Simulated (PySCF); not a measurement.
PySCF input file for C4H9FSi, SMILES F/C([SiH3])=C\CC, PBE/def2-TZVP. Coordinates come from a PBE0-D3(BJ)/def2-SVP optimisation. The structure was generated by enumeration; whether it is a known compound was not checked. One conformer was computed; it need not be the lowest.

```python
import numpy as np
from pyscf import gto, scf, dft, lo
from pyscf.data import radii
from pyscf.prop.polarizability import rks as pol

mol = gto.M(
    atom='''
    C    -2.85195098   -0.83146117    0.55625321
    C    -1.96732980   -0.08881612   -0.44067397
    C    -0.53442483   -0.50744416   -0.36638861
    C     0.49609695    0.29839249   -0.08775268
    F     0.27236284    1.61327614    0.13588615
    Si    2.30473829   -0.20112306    0.03200412
    H    -2.80745419   -1.92105228    0.39991377
    H    -3.90359437   -0.52292258    0.45740399
    H    -2.53557668   -0.63130631    1.59120807
    H    -2.33709764   -0.27776526   -1.46453946
    H    -2.03551677    0.99712258   -0.27914597
    H    -0.29884665   -1.56390479   -0.53493724
    H     2.39664348   -1.66663248   -0.23268350
    H     3.11556830    0.55162820   -0.97058119
    H     2.83392465    0.10704422    1.39370071
    ''',
    basis='def2-TZVP',
    charge=0,
    spin=0,
    max_memory=1600,
    verbose=4,
)
mf = dft.RKS(mol, xc='pbe').density_fit(auxbasis='def2-universal-jkfit')
mf.grids.level = 3
mf.conv_tol = 1e-10
mf.max_cycle = 100
mf.kernel()
mf.analyze()

# [left out here: the lines that compute and print the populations, bond orders, multipoles, ESP charges and polarizability]
```

It prints:

```
[...]
MO #230 energy= 6.73865915565514   occ= 0
MO #231 energy= 6.8277063782844    occ= 0
MO #232 energy= 6.85875097114984   occ= 0
MO #233 energy= 7.06855216101791   occ= 0
MO #234 energy= 7.2028357202217    occ= 0
MO #235 energy= 7.24551441558123   occ= 0
MO #236 energy= 8.18018624808599   occ= 0
MO #237 energy= 8.2515370539951    occ= 0
MO #238 energy= 8.59020351703376   occ= 0
MO #239 energy= 8.73177563888702   occ= 0
MO #240 energy= 8.83787738692414   occ= 0
MO #241 energy= 11.0007976461504   occ= 0
MO #242 energy= 21.9572253488421   occ= 0
MO #243 energy= 22.0127565342906   occ= 0
MO #244 energy= 22.1757152767378   occ= 0
MO #245 energy= 22.5114862670347   occ= 0
MO #246 energy= 56.7616810286758   occ= 0
 ** Mulliken pop on meta-lowdin orthogonal AOs  **
 ** Mulliken pop  **
pop of  0 C 1s            1.99985
pop of  0 C 2s            1.03535
pop of  0 C 3s            0.00217
pop of  0 C 4s            0.00086
pop of  0 C 5s            0.00003
pop of  0 C 2px           1.09406
pop of  0 C 2py           1.10556
pop of  0 C 2pz           1.08731
pop of  0 C 3px           0.00210
pop of  0 C 3py           0.00206
pop of  0 C 3pz           0.00196
pop of  0 C 4px           0.00028
pop of  0 C 4py           0.00029
pop of  0 C 4pz           0.00032
pop of  0 C 3dxy          0.00044
pop of  0 C 3dyz          0.00040
pop of  0 C 3dz^2         0.00088
pop of  0 C 3dxz          0.00063
pop of  0 C 3dx2-y2       0.00098
pop of  0 C 4dxy          0.00007
pop of  0 C 4dyz          0.00005
pop of  0 C 4dz^2         0.00029
pop of  0 C 4dxz          0.00005
pop of  0 C 4dx2-y2       0.00031
pop of  0 C 4f-3          0.00063
pop of  0 C 4f-2          0.00002
pop of  0 C 4f-1          0.00026
pop of  0 C 4f+0          0.00038
pop of  0 C 4f+1          0.00052
pop of  0 C 4f+2          0.00002
pop of  0 C 4f+3          0.00014
pop of  1 C 1s            1.99985
pop of  1 C 2s            0.99705
pop of  1 C 3s            0.00232
pop of  1 C 4s            0.00061
pop of  1 C 5s            0.00003
pop of  1 C 2px           1.00222
pop of  1 C 2py           1.10459
pop of  1 C 2pz           1.07851
pop of  1 C 3px           0.00319
pop of  1 C 3py           0.00246
pop of  1 C 3pz           0.00223
pop of  1 C 4px           0.00060
pop of  1 C 4py           0.00043
pop of  1 C 4pz           0.00032
pop of  1 C 3dxy          0.00050
pop of  1 C 3dyz          0.00063
pop of  1 C 3dz^2         0.00103
pop of  1 C 3dxz          0.00070
pop of  1 C 3dx2-y2       0.00101
pop of  1 C 4dxy          0.00033
pop of  1 C 4dyz          0.00006
pop of  1 C 4dz^2         0.00024
pop of  1 C 4dxz          0.00013
pop of  1 C 4dx2-y2       0.00031
pop of  1 C 4f-3          0.00056
pop of  1 C 4f-2          0.00005
pop of  1 C 4f-1          0.00028
pop of  1 C 4f+0          0.00030
pop of  1 C 4f+1          0.00050
pop of  1 C 4f+2          0.00005
pop of  1 C 4f+3          0.00014
pop of  2 C 1s            1.99985
pop of  2 C 2s            0.99675
pop of  2 C 3s            0.00332
pop of  2 C 4s            0.00040
pop of  2 C 5s            0.00008
pop of  2 C 2px           1.01843
pop of  2 C 2py           1.08938
pop of  2 C 2pz           1.01478
pop of  2 C 3px           0.00322
pop of  2 C 3py           0.00449
pop of  2 C 3pz           0.00499
pop of  2 C 4px           0.00097
pop of  2 C 4py           0.00070
pop of  2 C 4pz           0.00053
pop of  2 C 3dxy          0.00145
pop of  2 C 3dyz          0.00032
pop of  2 C 3dz^2         0.00169
pop of  2 C 3dxz          0.00108
pop of  2 C 3dx2-y2       0.00065
pop of  2 C 4dxy          0.00026
pop of  2 C 4dyz          0.00019
pop of  2 C 4dz^2         0.00010
pop of  2 C 4dxz          0.00016
pop of  2 C 4dx2-y2       0.00057
pop of  2 C 4f-3          0.00068
pop of  2 C 4f-2          0.00014
pop of  2 C 4f-1          0.00038
pop of  2 C 4f+0          0.00034
pop of  2 C 4f+1          0.00040
pop of  2 C 4f+2          0.00014
pop of  2 C 4f+3          0.00034
pop of  3 C 1s            1.99986
pop of  3 C 2s            1.01784
pop of  3 C 3s            0.00455
pop of  3 C 4s            0.00136
pop of  3 C 5s            0.00021
pop of  3 C 2px           1.14502
pop of  3 C 2py           0.72232
pop of  3 C 2pz           1.03806
pop of  3 C 3px           0.00358
pop of  3 C 3py           0.00840
pop of  3 C 3pz           0.00188
pop of  3 C 4px           0.00145
pop of  3 C 4py           0.00080
pop of  3 C 4pz           0.00030
pop of  3 C 3dxy          0.00323
pop of  3 C 3dyz          0.00392
pop of  3 C 3dz^2         0.00200
pop of  3 C 3dxz          0.00031
pop of  3 C 3dx2-y2       0.00214
pop of  3 C 4dxy          0.00034
pop of  3 C 4dyz          0.00019
pop of  3 C 4dz^2         0.00016
pop of  3 C 4dxz          0.00028
pop of  3 C 4dx2-y2       0.00084
pop of  3 C 4f-3          0.00057
pop of  3 C 4f-2          0.00017
pop of  3 C 4f-1          0.00044
pop of  3 C 4f+0          0.00051
pop of  3 C 4f+1          0.00057
pop of  3 C 4f+2          0.00016
pop of  3 C 4f+3          0.00055
pop of  4 F 1s            1.99995
pop of  4 F 2s            1.83443
pop of  4 F 3s            0.00406
pop of  4 F 4s            0.00045
pop of  4 F 5s            0.00002
pop of  4 F 2px           1.94281
pop of  4 F 2py           1.55903
pop of  4 F 2pz           1.89870
pop of  4 F 3px           0.00384
pop of  4 F 3py           0.00135
pop of  4 F 3pz           0.00196
pop of  4 F 4px           0.00012
pop of  4 F 4py           0.00007
pop of  4 F 4pz           0.00009
pop of  4 F 3dxy          0.00123
pop of  4 F 3dyz          0.00143
pop of  4 F 3dz^2         0.00096
pop of  4 F 3dxz          0.00008
pop of  4 F 3dx2-y2       0.00249
pop of  4 F 4dxy          0.00012
pop of  4 F 4dyz          0.00012
pop of  4 F 4dz^2         0.00012
pop of  4 F 4dxz          0.00001
pop of  4 F 4dx2-y2       0.00025
pop of  4 F 4f-3          0.00010
pop of  4 F 4f-2          0.00001
pop of  4 F 4f-1          0.00006
pop of  4 F 4f+0          0.00003
pop of  4 F 4f+1          0.00000
pop of  4 F 4f+2          0.00005
pop of  4 F 4f+3          0.00006
pop of  5 Si 1s           1.99998
pop of  5 Si 2s           1.99955
pop of  5 Si 3s           1.09184
pop of  5 Si 4s           0.00409
pop of  5 Si 5s           0.00027
pop of  5 Si 2px          1.99978
pop of  5 Si 2py          1.99978
pop of  5 Si 2pz          1.99978
pop of  5 Si 3px          0.73136
pop of  5 Si 3py          0.83581
pop of  5 Si 3pz          0.86379
pop of  5 Si 4px          0.00807
pop of  5 Si 4py          0.00974
pop of  5 Si 4pz          0.00884
pop of  5 Si 5px          0.00117
pop of  5 Si 5py          0.00052
pop of  5 Si 5pz          0.00039
pop of  5 Si 6px          0.00011
pop of  5 Si 6py          0.00007
pop of  5 Si 6pz          0.00007
pop of  5 Si 3dxy         0.00250
pop of  5 Si 3dyz         0.00339
pop of  5 Si 3dz^2        0.00564
pop of  5 Si 3dxz         0.00748
pop of  5 Si 3dx2-y2      0.00651
pop of  5 Si 4dxy         0.00145
pop of  5 Si 4dyz         0.00070
pop of  5 Si 4dz^2        0.00126
pop of  5 Si 4dxz         0.00145
pop of  5 Si 4dx2-y2      0.00174
pop of  5 Si 4f-3         0.00071
pop of  5 Si 4f-2         0.00043
pop of  5 Si 4f-1         0.00033
pop of  5 Si 4f+0         0.00031
pop of  5 Si 4f+1         0.00063
pop of  5 Si 4f+2         0.00016
pop of  5 Si 4f+3         0.00032
pop of  6 H 1s            0.88197
pop of  6 H 2s            0.00351
pop of  6 H 3s            0.00231
pop of  6 H 2px           0.00005
pop of  6 H 2py           0.00057
pop of  6 H 2pz           0.00006
pop of  7 H 1s            0.87554
pop of  7 H 2s            0.00368
pop of  7 H 3s            0.00234
pop of  7 H 2px           0.00054
pop of  7 H 2py           0.00009
pop of  7 H 2pz           0.00006
pop of  8 H 1s            0.87603
pop of  8 H 2s            0.00372
pop of  8 H 3s            0.00241
pop of  8 H 2px           0.00009
pop of  8 H 2py           0.00007
pop of  8 H 2pz           0.00052
pop of  9 H 1s            0.87220
pop of  9 H 2s            0.00380
pop of  9 H 3s            0.00245
pop of  9 H 2px           0.00021
pop of  9 H 2py           0.00008
pop of  9 H 2pz           0.00053
pop of  10 H 1s           0.86929
pop of  10 H 2s           0.00446
pop of  10 H 3s           0.00261
pop of  10 H 2px          0.00012
pop of  10 H 2py          0.00060
pop of  10 H 2pz          0.00008
pop of  11 H 1s           0.86620
pop of  11 H 2s           0.00402
pop of  11 H 3s           0.00263
pop of  11 H 2px          0.00011
pop of  11 H 2py          0.00068
pop of  11 H 2pz          0.00037
pop of  12 H 1s           1.06753
pop of  12 H 2s           0.00294
pop of  12 H 3s           0.00054
pop of  12 H 2px          0.00004
pop of  12 H 2py          0.00318
pop of  12 H 2pz          0.00011
pop of  13 H 1s           1.06702
pop of  13 H 2s           0.00352
pop of  13 H 3s           0.00069
pop of  13 H 2px          0.00094
pop of  13 H 2py          0.00095
pop of  13 H 2pz          0.00158
pop of  14 H 1s           1.06704
pop of  14 H 2s           0.00350
pop of  14 H 3s           0.00069
pop of  14 H 2px          0.00040
pop of  14 H 2py          0.00019
pop of  14 H 2pz          0.00287
 [note: PySCF takes these on meta-Lowdin orbitals]
 ** Mulliken atomic charges  **
charge of    0C =     -0.33826
charge of    1C =     -0.20123
charge of    2C =     -0.14679
charge of    3C =      0.03799
charge of    4F =     -0.25399
charge of    5Si =      0.41001
charge of    6H =      0.11152
charge of    7H =      0.11776
charge of    8H =      0.11717
charge of    9H =      0.12073
charge of   10H =      0.12283
charge of   11H =      0.12598
charge of   12H =     -0.07434
charge of   13H =     -0.07469
charge of   14H =     -0.07469
Dipole moment(X, Y, Z, Debye): -0.75401, -1.09342, -0.26220
Mulliken charges [-0.3597 -0.1336 -0.1999  0.1277 -0.1736  0.1095  0.111   0.1221  0.1216
  0.1045  0.116   0.1136 -0.0241 -0.0175 -0.0176] spin [0. 0. 0. 0. 0. 0. 0. 0. 0. 0. 0. 0. 0. 0. 0.]
lowdin charges [-0.3125 -0.2835 -0.187  -0.4223  0.1886  0.2723  0.1221  0.1235  0.1249
  0.1486  0.1464  0.1554 -0.0225 -0.027  -0.027 ] spin [0. 0. 0. 0. 0. 0. 0. 0. 0. 0. 0. 0. 0. 0. 0.]
meta_lowdin charges [-0.3383 -0.2012 -0.1468  0.038  -0.254   0.41    0.1115  0.1178  0.1172
  0.1207  0.1228  0.126  -0.0743 -0.0747 -0.0747] spin [0. 0. 0. 0. 0. 0. 0. 0. 0. 0. 0. 0. 0. 0. 0.]
IAO charges [-0.4232 -0.265  -0.1783 -0.0022 -0.2615  0.55    0.1403  0.1469  0.1465
  0.1503  0.1526  0.1551 -0.1049 -0.1033 -0.1033] spin [0. 0. 0. 0. 0. 0. 0. 0. 0. 0. 0. 0. 0. 0. 0.]
bond order C1-C2: Mayer 0.996, Wiberg (Lowdin) 1.286
bond order C1-C3: Mayer 0.004, Wiberg (Lowdin) 0.163
bond order C2-C3: Mayer 0.986, Wiberg (Lowdin) 1.237
bond order C2-C4: Mayer 0.030, Wiberg (Lowdin) 0.220
bond order C3-C4: Mayer 1.776, Wiberg (Lowdin) 1.979
bond order C3-F5: Mayer 0.008, Wiberg (Lowdin) 0.185
bond order C4-F5: Mayer 1.039, Wiberg (Lowdin) 1.701
bond order C3-Si6: Mayer 0.072, Wiberg (Lowdin) 0.253
bond order C4-Si6: Mayer 1.023, Wiberg (Lowdin) 1.124
bond order F5-Si6: Mayer 0.028, Wiberg (Lowdin) 0.118
bond order C1-H7: Mayer 0.969, Wiberg (Lowdin) 0.904
bond order C1-H8: Mayer 0.963, Wiberg (Lowdin) 0.904
bond order C1-H9: Mayer 0.968, Wiberg (Lowdin) 0.905
bond order C2-H10: Mayer 0.940, Wiberg (Lowdin) 0.825
bond order C2-H11: Mayer 0.948, Wiberg (Lowdin) 0.832
bond order C3-H12: Mayer 0.930, Wiberg (Lowdin) 0.806
bond order C4-H12: Mayer 0.012, Wiberg (Lowdin) 0.124
bond order Si6-H13: Mayer 0.944, Wiberg (Lowdin) 0.942
bond order Si6-H14: Mayer 0.937, Wiberg (Lowdin) 0.947
bond order Si6-H15: Mayer 0.938, Wiberg (Lowdin) 0.947
dipole / D [-0.754  -1.0934 -0.2622] traceless quadrupole (Buckingham) / D A [[ 2.8615 -0.1753  0.7999]
 [-0.1753 -1.7266  0.5919]
 [ 0.7999  0.5919 -1.135 ]]
ESP charges [-0.3999  0.3254 -0.3616  0.0955 -0.1165  0.0488  0.0977  0.0866  0.116
 -0.012  -0.0092  0.1648 -0.019  -0.0107 -0.0059]
Isotropic polarizability 81.6831289485
Polarizability anisotropy 40.3510439047
```

Self-consistency was reached. The polarizabilities are in bohr³. The printed anisotropy is formed from the diagonal elements of the tensor only; the off-diagonal elements are not zero in this orientation, so the rotationally invariant anisotropy is somewhat larger.

Cost: about 2.2 core-minutes (a rough figure).
